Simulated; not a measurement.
The gradient vanishes at this geometry of H4S2Si2.

```xyz
8

Si     1.1912    -0.1515    -0.0301
Si    -1.1143    -0.4310     0.1233
S     -1.1300     1.7429     0.3003
S      0.6636     1.7934    -0.8646
H      2.0571    -0.9288    -0.9731
H      1.8752    -0.0410     1.2982
H     -1.7493    -0.9092    -1.1467
H     -1.7933    -1.0748     1.2928
```
Charge 0, spin multiplicity 1.

Problem. Minimum or saddle, according to PBE/def2-TZVP, restricted?

Solution. Minimum. Modes (cm⁻¹): 87, 189, 407, 424, 444, 462 (the lowest ones).
